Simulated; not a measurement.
The multiplicity was assumed; other spin states weren't computed. The geometry has D4h symmetry (within 0.05 Å) and had no frequency check at the DFT level, so a distortion to lower symmetry isn't ruled out.

B3LYP has the VWN-RPA correlation part, as in Gaussian. 

Cartesian coordinates (Å):
```xyz
57

Ni     0.0000     0.0000    -0.0008
N      1.9225    -0.0004    -0.0001
N      2.3888     2.3878    -0.0002
C      2.7483     1.1162     0.0003
C      2.7478    -1.1173     0.0005
C      4.1474     0.7047     0.0014
C      4.1471    -0.7064     0.0016
C      5.3451     1.4345     0.0025
C      5.3445    -1.4367     0.0028
C      6.5442     0.7065     0.0037
C      6.5438    -0.7093     0.0038
H      5.3296     2.5339     0.0024
H      5.3285    -2.5362     0.0028
H      7.5052     1.2428     0.0046
H      7.5047    -1.2460     0.0048
N      0.0004     1.9225    -0.0004
N     -2.3878     2.3888     0.0000
C     -1.1162     2.7483    -0.0002
C      1.1173     2.7478    -0.0006
C     -0.7047     4.1475    -0.0003
C      0.7064     4.1471    -0.0007
C     -1.4345     5.3452    -0.0002
C      1.4368     5.3445    -0.0009
C     -0.7065     6.5442    -0.0005
C      0.7093     6.5438    -0.0009
H     -2.5339     5.3297     0.0000
H      2.5362     5.3284    -0.0011
H     -1.2428     7.5053    -0.0004
H      1.2461     7.5047    -0.0010
N     -1.9225     0.0004    -0.0012
N     -2.3888    -2.3878    -0.0026
C     -2.7483    -1.1162    -0.0022
C     -2.7479     1.1174    -0.0005
C     -4.1474    -0.7046    -0.0019
C     -4.1472     0.7064    -0.0006
C     -5.3451    -1.4345    -0.0024
C     -5.3446     1.4367     0.0003
C     -6.5441    -0.7066    -0.0016
C     -6.5439     0.7092    -0.0002
H     -5.3295    -2.5340    -0.0036
H     -5.3286     2.5361     0.0014
H     -7.5052    -1.2429    -0.0021
H     -7.5047     1.2459     0.0005
N     -0.0004    -1.9225    -0.0012
N      2.3878    -2.3888     0.0004
C      1.1162    -2.7483    -0.0005
C     -1.1173    -2.7478    -0.0020
C      0.7047    -4.1474    -0.0005
C     -0.7064    -4.1471    -0.0015
C      1.4345    -5.3451     0.0006
C     -1.4367    -5.3445    -0.0015
C      0.7065    -6.5441     0.0005
C     -0.7093    -6.5438    -0.0005
H      2.5339    -5.3296     0.0014
H     -2.5362    -5.3285    -0.0022
H      1.2428    -7.5052     0.0014
H     -1.2460    -7.5047    -0.0004
```
Charge 0, multiplicity 1.

Question: What LUMO, HOMO, dipole moment, HOMO–LUMO gap, vertical ionisation energy (Delta-SCF), total energy, vertical electron affinity (Delta-SCF) and charge on the central atom (Mulliken) does B3LYP-D3(BJ)/def2-SVP // PBE-D3(BJ)/def2-SVP give?

Answer: 
```json
{
  "LUMO": "-2.98 eV",
  "HOMO": "-5.19 eV",
  "dipole_moment": "0.00 D",
  "HOMO–LUMO gap": "2.22 eV",
  "vertical ionisation energy (Delta-SCF)": "6.26 eV",
  "total_energy": "-3174.4001 Ha",
  "vertical electron affinity (Delta-SCF)": "1.88 eV",
  "charge on the central atom (Mulliken)": "0.57 e"
}
```
